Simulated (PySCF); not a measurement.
Zn(SeH)2 (H2Se2Zn), SMILES [SeH][Zn][SeH]. Atoms are numbered in the order given.

```xyz
5

Zn     0.0000     0.0000     0.0133
Se    -2.3071     0.0302     0.0242
H     -2.3395    -1.0140    -1.0218
Se     2.3071    -0.0302     0.0242
H      2.3395     1.0140    -1.0218
```
Charge 0, spin multiplicity 1.

Coordinates come from a B3LYP-D3(BJ)/def2-SVP optimisation. Other conformers were not sampled.

Level of theory: PBE0/def2-TZVPD run with PySCF.

Mulliken values depend strongly on the basis, most of all with diffuse functions as here. ESP charges are fitted to the potential on shells at 1.4 to 2.0 van der Waals radii. Atomic charges (e):

| atom | meta-Löwdin | IAO | Mulliken | ESP fit |
|---|---|---|---|---|
| Zn1 | 1.08 | 1.18 | 0.13 | 0.45 |
| Se2 | -0.61 | -0.65 | -0.24 | -0.32 |
| H3 | 0.07 | 0.06 | 0.18 | 0.09 |
| Se4 | -0.61 | -0.65 | -0.24 | -0.32 |
| H5 | 0.07 | 0.06 | 0.18 | 0.09 |
